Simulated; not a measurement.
Consider the ligand exchange at a Ge–C bond: `[CH3][GeH2][SiH2]N` + HCl → `N[SiH2][GeH2][Cl]` + CH₄.

Isolated molecules relaxed with PBE0-D4/def2-TZVP; ΔE leaves out vibrations. CCSD(T)/CBS is the MP2 limit (def2-TZVPP, def2-QZVPP) plus CCSD(T) − MP2 in def2-TZVPP, frozen cores. This one scheme is used for every species. DFT in def2-TZVPP. For Ge outer-core shells are correlated without core-valence functions, which leaves a few kJ/mol of doubt a bond. Scalar relativity is left out up to krypton. Each species was taken in one conformer, which may not be the lowest.

`[CH3][GeH2][SiH2]N`:

```xyz
13

C     0.215   -1.888    0.810
Ge    1.178   -0.223    0.412
Si   -0.341    1.542   -0.133
N    -1.389    1.230   -1.471
H    -0.403   -2.177   -0.041
H    -0.430   -1.752    1.679
H     0.917   -2.695    1.019
H     2.135   -0.483   -0.774
H     2.060    0.151    1.625
H    -1.216    1.791    1.047
H     0.438    2.774   -0.434
H    -0.996    1.127   -2.393
H    -2.167    0.602   -1.346
```

HCl:

```xyz
2

Cl    0.015   -0.544    0.336
H    -0.015    0.544   -0.336
```

`N[SiH2][GeH2][Cl]`:

Cartesian coordinates in Å:
```
N 1.498 -1.109 0.150
Si 0.662 0.277 0.723
Ge -1.449 0.590 -0.366
Cl -0.951 0.300 -2.472
H 1.253 -2.013 0.523
H 1.696 -1.178 -0.837
H 1.459 1.498 0.441
H 0.449 0.121 2.186
H -2.524 -0.472 -0.063
H -2.093 1.986 -0.285
```

CH₄:

```xyz
5

C     0.000    0.000    0.000
H    -0.464    0.808   -0.564
H     1.067    0.195    0.103
H    -0.148   -0.942   -0.527
H    -0.455   -0.061    0.988
```

| species | PBE0-D4 energy (Eh) |
| --- | --- |
| `[CH3][GeH2][SiH2]N` | -2464.35349 |
| HCl | -460.66564 |
| `N[SiH2][GeH2][Cl]` | -2884.58144 |
| CH₄ | -40.47612 |

(1) Work out ΔE.

Largest T1 diagnostic among the species: 0.011.

Answers

(1) ΔE = (-2884.58144) + (-40.47612) − (-2464.35349) − (-460.66564) = -0.03843 Eh = -100.9 kJ/mol. CCSD(T)/CBS gives -95.8 kJ/mol.

From BLYP to BHLYP (50 % exact exchange), in def2-TZVPP and without D4, ΔE moves by −3.1 kJ/mol. Leaving LDA and LC-ωPBE aside and taking each functional with its dispersion term where it has one, the values, not all of them listed here, spread over 10.2 kJ/mol, from BHLYP-D4 to PBE-QIDH. LDA lies +7.3 kJ/mol from PBE without D4. In def2-TZVPP, CCSD(T) changes the Hartree–Fock value by +22.6 kJ/mol (the triples alone add +1.1 kJ/mol) and MP2 changes it by +19.9 kJ/mol.

Wall times of runs on species here (2 to 13 atoms): BHLYP-D4/def2-TZVPP single point (4 runs), 0.25 to 4.2 s each on 2 to 4 threads; PBE0-D4/def2-TZVPP single point (4 runs), 0.2 to 3.8 s each on 2 to 4 threads; LC-wPBE/def2-TZVPP single point (2 runs), 2.4 to 3.6 s each on 4 threads; PBE0-D4/def2-TZVP relaxation (4 runs), 0.65 to 37 s each on 2 to 4 threads; PBE0-D4/def2-TZVP vibrational analysis (4 runs), 1.5 s to 3.4 min each on 2 to 4 threads; CCSD(T)/def2-TZVPP single point (4 runs), 0.25 s to 3 min each on 2 to 4 threads. They ran on Arm Neoverse V2 or Intel Xeon Platinum 8259CL (where recorded). Some hosts were shared, and the program was a development build.
